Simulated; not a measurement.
Basis-set series for CH$_{5}$ClGeS (`[CH3][GeH]([SH])[Cl]`). Total charge 0; spin multiplicity 1. The geometry is a stationary point of PBE0-D4/def2-TZVP. It is one conformer, not always the lowest.

```tsv
functional	basis	functions	energy (Eh)	HOMO (eV)	LUMO (eV)
PBE0-D4	def2-SVP	107	-2975.43362	-7.49	0.17
PBE0-D4	def2-QZVPP	436	-2976.11300	-7.66	-0.37
ωB97M-V	def2-SVP	107	-2975.83774	-9.65	2.29
ωB97M-V	def2-QZVPP	436	-2976.51493	-9.87	1.48
```

(1) Give the rows for def2-TZVPP. (Estimate.)

## Answers

(1) The program gave:
| functional | basis | functions | energy (Eh) | HOMO (eV) | LUMO (eV) |
| --- | --- | --- | --- | --- | --- |
| PBE0-D4 | def2-TZVPP | 233 | -2976.04020 | -7.63 | -0.25 |
| ωB97M-V | def2-TZVPP | 233 | -2976.44426 | -9.83 | 1.73 |

Positive LUMOs are unbound and depend on the basis. Scalar relativity is left out up to krypton.

Wall-clock time of a run on this molecule: PBE0-D4/def2-TZVP vibrational analysis, 33 s. It ran on one NVIDIA H100 GPU, with 2 threads of AMD EPYC 7R13. Shared host and GPU; development build.
